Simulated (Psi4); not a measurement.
C2H5BClN (SMILES BCl.CC#N), singlet, geometry from GFN2-xTB; CCSD(T)/def2-SVP (Psi4 1.11).

Psi4 was given this input:
```
memory 2 GB

molecule mol {
0 1
B     0.983664   -1.058191   -0.104461
H     1.327767   -1.627880    0.874811
H     1.754914   -1.047775   -1.002771
Cl   -0.687660   -1.644475   -0.665489
C    -0.262875    2.682515    0.772064
C     0.267854    1.390772    0.490664
N     0.695821    0.349287    0.265155
H    -1.349925    2.614721    0.829290
H     0.012538    3.377337   -0.021619
H     0.125979    3.045893    1.723457
}

set {
  basis def2-svp
  reference rhf
  freeze_core true
}

energy('ccsd(t)')
print_variables()
```

It wrote (shortened):

```
   => Loading Basis Set <=

    Name: DEF2-SVP
    Role: ORBITAL
    Keyword: BASIS

         ---------------------------------------------------------
                                   SCF
               by Justin Turney, Rob Parrish, Andy Simmonett
                          and Daniel G. A. Smith
                              RHF Reference
         ---------------------------------------------------------

  ==> Geometry <==

    Molecular point group: c1
    Full point group: C1

    Geometry (in Angstrom), charge = 0, multiplicity = 1:

       Center              X                  Y                   Z               Mass
    ------------   -----------------  -----------------  -----------------  -----------------
         B            1.000827794970    -0.957396807943    -0.069258536279    11.009305360000
         H            1.344930794970    -1.527085807943     0.910013463721     1.007825032230
         H            1.772077794970    -0.946980807943    -0.967568536279     1.007825032230
         CL          -0.670496205030    -1.543680807943    -0.630286536279    34.968852682000
         C           -0.245711205030     2.783309192057     0.807266463721    12.000000000000
         C            0.285017794970     1.491566192057     0.525866463721    12.000000000000
         N            0.712984794970     0.450081192057     0.300357463721    14.003074004430
         H           -1.332761205030     2.715515192057     0.864492463721     1.007825032230
         H            0.029701794970     3.478131192057     0.013583463721     1.007825032230
         H            0.143142794970     3.146687192057     1.758659463721     1.007825032230

  Running in c1 symmetry.

  Rotational constants: A =      0.37220  B =      0.05989  C =      0.05276 [cm^-1]
  Rotational constants: A =  11158.35562  B =   1795.46264  C =   1581.78291 [MHz]
  Nuclear repulsion =  184.227284843357893

  Charge       = 0
  Multiplicity = 1
  Electrons    = 46
  Nalpha       = 23
  Nbeta        = 23

  ==> Algorithm <==

  SCF Algorithm Type is PK.
  DIIS enabled.
  MOM disabled.
  Fractional occupation disabled.
  Guess Type is SAD.
  Energy threshold   = 1.00e-08
  Density threshold  = 1.00e-08
  Integral threshold = 1.00e-12

  ==> Primary Basis <==

  Basis Set: DEF2-SVP
    Blend: DEF2-SVP
    Number of shells: 47
    Number of basis functions: 99
    Number of Cartesian functions: 104
    Spherical Harmonics?: true
    Max angular momentum: 2

  ==> Integral Setup <==

  Using in-core PK algorithm.
   Calculation information:
      Number of atoms:                  10
      Number of AO shells:              47
      Number of primitives:             91
      Number of atomic orbitals:       104
      Number of basis functions:        99

      Integral cutoff                 1.00e-12
      Number of threads:                 1

  Performing in-core PK
  Using 24507450 doubles for integral storage.
  We computed 529974 shell quartets total.
  Whereas there are 636756 unique shell quartets.

  ==> DiskJK: Disk-Based J/K Matrices <==

    J tasked:                  Yes
    K tasked:                  Yes
    wK tasked:                  No
    Schwarz Cutoff:          1E-12

  Minimum eigenvalue in the overlap matrix is 1.0123856454E-03.
  Reciprocal condition number of the overlap matrix is 1.9135094982E-04.
    Using symmetric orthogonalization.

  ==> Pre-Iterations <==

  SCF Guess: Superposition of Atomic Densities via on-the-fly atomic UHF (no occupation information).

   -------------------------
    Irrep   Nso     Nmo
   -------------------------
     A         99      99
   -------------------------
    Total      99      99
   -------------------------

  ==> Iterations <==

                        Total Energy        Delta E     RMS |[F,P]|

   @RHF iter SAD:  -616.23003330060817   -6.16230e+02   0.00000e+00
   @RHF iter   1:  -616.92545928421657   -6.95426e-01   3.99134e-03 ADIIS/DIIS
[...]
  @RHF Final Energy:  -617.03247501708472
    Total Energy =                       -617.0324750170847210
[...]
     5        -0.704052895299167    1.749e-03    0.011679    0.036734    0.036734    0.171224
     6        -0.704081102349327    4.337e-04    0.011704    0.036896    0.036896    0.171397
     7        -0.704073211274732    1.653e-04    0.011703    0.036914    0.036914    0.171407
     8        -0.704074665074435    5.270e-05    0.011705    0.036929    0.036929    0.171411
     9        -0.704075736640402    2.165e-05    0.011705    0.036936    0.036936    0.171410
    10        -0.704074419144852    1.099e-05    0.011706    0.036939    0.036939    0.171407
    11        -0.704074553942184    3.329e-06    0.011706    0.036940    0.036940    0.171407
    12        -0.704074360445822    1.429e-06    0.011706    0.036941    0.036941    0.171407
    13        -0.704074320345801    4.448e-07    0.011706    0.036941    0.036941    0.171406
    14        -0.704074323078478    2.108e-07    0.011706    0.036941    0.036941    0.171406
    15        -0.704074317598859    8.546e-08    0.011706    0.036940    0.036940    0.171406

    Iterations converged.

    Largest TIA Amplitudes:
             11   0        -0.0230533231
             10   1        -0.0172142869
              6   0         0.0113901602
             13   1        -0.0106298335
              8  17        -0.0105266657
              7  18         0.0103431378
             11  17         0.0096084724
             10   9         0.0095534958
              5   1        -0.0092444273
             10  18         0.0087663480

    Largest TIjAb Amplitudes:
      7   7   1   1        -0.0501556343
      8   8   0   0        -0.0426916812
     11  11  13  13        -0.0333648767
      7   8   1   0         0.0283835426
      8   7   0   1         0.0283835426
      5   5   1   1        -0.0266574776
      7  10   1   1        -0.0265646546
     10   7   1   1        -0.0265646546
      6   6   0   0        -0.0256904991
     10  10   1   1        -0.0248197146

    SCF energy       (wfn)                    = -617.032475017084721
    Reference energy (file100)                = -617.032475017083698

    Opposite-spin MP2 correlation energy      =   -0.497354607059587
    Same-spin MP2 correlation energy          =   -0.163165393511042
    Singles MP2 correlation energy            =   -0.000000000000000
    MP2 correlation energy                    =   -0.660520000570629
      * MP2 total energy                      = -617.692995017654312

    Opposite-spin CCSD correlation energy     =   -0.557264991926758
    Same-spin CCSD correlation energy         =   -0.146809325672101
    Singles CCSD correlation energy           =    0.000000000000000
    CCSD correlation energy                   =   -0.704074317598859
      * CCSD total energy                     = -617.736549334682536

            **************************
            *                        *
            *        CCTRIPLES       *
            *                        *
            **************************

    Wave function   =    CCSD_T
    Reference wfn   =      RHF

    Nuclear Rep. energy (wfn)                =  184.227284843357893
    SCF energy          (wfn)                = -617.032475017084721
    Reference energy    (file100)            = -617.032475017083698
    CCSD energy         (file100)            =   -0.704074317598859
    Total CCSD energy   (file100)            = -617.736549334682536

    Number of ijk index combinations:              560
    Approx. words needed per explicit thread:         1755904
    Number of threads for explicit ijk threading:    1

    MKL num_threads set to 1 for explicit threading.

    (T) energy                                =   -0.023088936542330
      * CCSD(T) total energy                  = -617.759638271224844

  Variable Map:
  ----------------------------------------------------------------------------
[...]
  Array Variable Map:
  ----------------------------------------------------------------------------
[...]
[...]
```
